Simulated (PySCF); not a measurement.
# Two-component Hartree-Fock for Fr⁶⁰⁺ (francium, charge +60)

Start: [Ar] 3d9; 3d3/2 filled at m_j = -1/2, +1/2, +3/2; 3d5/2 filled at m_j = -5/2, -3/2, -1/2, +1/2, +3/2, +5/2. Calculated with PySCF 2.14 in an even-tempered Gaussian basis (15 s from 19 bohr⁻², ratio 2.8; 13 p from 24 bohr⁻², ratio 2.8; 8 d from 24 bohr⁻², ratio 2.8; 3 f from 88 bohr⁻², ratio 3): generalised Hartree-Fock with the X2C-1e Hamiltonian and a Gaussian nucleus; one run each with spin-orbit coupling (SO) screened by Boettger's factors, then bare. This is a chosen level, not necessarily the ground level.

```json
{"spinor shell": "1s1/2", "electrons": "2", "ε, screened SO (eV)": "-105500.6", "ε, bare SO (eV)": "-105498.1", "weight of nominal j (bare SO)": "1.000", "rms radius, bare SO (bohr)": "0.0166"}
{"spinor shell": "2s1/2", "electrons": "2", "ε, screened SO (eV)": "-22478.8", "ε, bare SO (eV)": "-22478.3", "weight of nominal j (bare SO)": "1.000", "rms radius, bare SO (bohr)": "0.0670"}
{"spinor shell": "2p1/2", "electrons": "2", "ε, screened SO (eV)": "-21769.8", "ε, bare SO (eV)": "-21835.0", "weight of nominal j (bare SO)": "1.000", "rms radius, bare SO (bohr)": "0.0562"}
{"spinor shell": "2p3/2", "electrons": "4", "ε, screened SO (eV)": "-18843.8", "ε, bare SO (eV)": "-18826.6", "weight of nominal j (bare SO)": "1.000", "rms radius, bare SO (bohr)": "0.0652"}
{"spinor shell": "3s1/2", "electrons": "2", "ε, screened SO (eV)": "-8161.7", "ε, bare SO (eV)": "-8161.6", "weight of nominal j (bare SO)": "1.000", "rms radius, bare SO (bohr)": "0.168"}
{"spinor shell": "3p1/2", "electrons": "2", "ε, screened SO (eV)": "-7848.4", "ε, bare SO (eV)": "-7863.9", "weight of nominal j (bare SO)": "1.000", "rms radius, bare SO (bohr)": "0.159"}
{"spinor shell": "3p3/2", "electrons": "4", "ε, screened SO (eV)": "-7141.2", "ε, bare SO (eV)": "-7137.0", "weight of nominal j (bare SO)": "1.000", "rms radius, bare SO (bohr)": "0.176"}
{"spinor shell": "3d3/2", "electrons": "3", "ε, screened SO (eV)": "-6682.0", "ε, bare SO (eV)": "-6694.5", "weight of nominal j (bare SO)": "1.000", "rms radius, bare SO (bohr)": "0.151"}
{"spinor shell": "3d5/2", "electrons": "6", "ε, screened SO (eV)": "-6532.9", "ε, bare SO (eV)": "-6525.5", "weight of nominal j (bare SO)": "1.000", "rms radius, bare SO (bohr)": "0.156"}
```

| quantity | screened SO | bare SO |
| --- | --- | --- |
| E (hartree) | -21128.71512 | -21131.35648 |
| M_J | 3/2 | 3/2 |
| ⟨J²⟩ | 3.750 | 3.750 |
| ⟨L²⟩ | 6.127 | 6.135 |
| ⟨S²⟩ | 0.877 | 0.885 |

Each row is a mean over spinors that exchange with the open shell spreads, by up to 31.125 eV (3p1/2).

Breit and QED terms are absent; they matter most for the inner s and p1/2 levels.

Densities and radii are taken from the X2C orbitals without a picture-change correction, which distorts them close to the nucleus.
